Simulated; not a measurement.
Lu+, 70 electrons, occupied as [Kr] 4d10 4f14 5s2 5p5 6s2 6p1 (not the ground configuration).

Method: Dirac Kohn-Sham, BLYP, spin-unpolarised, spherical densities, finite nucleus; open shells are shared between the two j in proportion to 2j + 1; Fermi nuclear charge, rms radius 5.37 fm; computed with a radial shooting solver on a logarithmic mesh with Libxc functionals.

Energy parts (eV):
| part | energy |
|---|---|
| total | -396703.38 |
| kinetic | 442079.38 |
| electron-nucleus | -985310.70 |
| Hartree | 154757.65 |
| exchange-correlation | -8229.70 |

Orbitals (lengths in bohr, moments of r in powers of bohr):
1s1/2: occ. 2; eigenvalue (eV) -63166.86; <r^4> 7.075e-07
2s1/2: occ. 2; eigenvalue (eV) -10759.84; <r^4> 0.0001076
2p1/2: occ. 2; eigenvalue (eV) -10272.91; <r^4> 0.00006530
2p3/2: occ. 4; eigenvalue (eV) -9155.025; <r^4> 0.00009200
3s1/2: occ. 2; eigenvalue (eV) -2450.195; <r^4> 0.004026
3p1/2: occ. 2; eigenvalue (eV) -2234.330; <r^4> 0.003580
3p3/2: occ. 4; eigenvalue (eV) -1995.902; <r^4> 0.004618
3d3/2: occ. 4; eigenvalue (eV) -1628.682; <r^4> 0.003186
3d5/2: occ. 6; eigenvalue (eV) -1576.615; <r^4> 0.003445
4s1/2: occ. 2; eigenvalue (eV) -500.2585; <r^4> 0.09721
4p1/2: occ. 2; eigenvalue (eV) -412.3135; <r^4> 0.1078
4p3/2: occ. 4; eigenvalue (eV) -358.0719; <r^4> 0.1399
4d3/2: occ. 4; eigenvalue (eV) -213.3240; <r^4> 0.1891
4d5/2: occ. 6; eigenvalue (eV) -203.4275; <r^4> 0.2058
5s1/2: occ. 2; eigenvalue (eV) -76.4577; <r^4> 3.378
5p1/2: occ. 1.66667; eigenvalue (eV) -51.6672; <r^4> 5.442
5p3/2: occ. 3.33333; eigenvalue (eV) -44.3734; <r^4> 7.411
4f5/2: occ. 6; eigenvalue (eV) -26.2592; <r^4> 1.132
4f7/2: occ. 8; eigenvalue (eV) -24.7213; <r^4> 1.249
6s1/2: occ. 2; eigenvalue (eV) -13.1924; <r^4> 159.9
6p1/2: occ. 0.333333; eigenvalue (eV) -8.4534; <r^4> 362.0
6p3/2: occ. 0.666667; eigenvalue (eV) -7.6519; <r^4> 471.5

The highest occupied level is 6p3/2 at -7.652 eV. The density falls to 0.001 e/bohr^3 at r = 4.94 bohr. Summed over all electrons, <r^2> = 67.04 bohr^2, which gives a Langevin (diamagnetic) susceptibility term of -53.1 x 10^-6 cm^3/mol.

Run time: the run behind this took 0.18 s of wall time on one thread (processor not recorded).
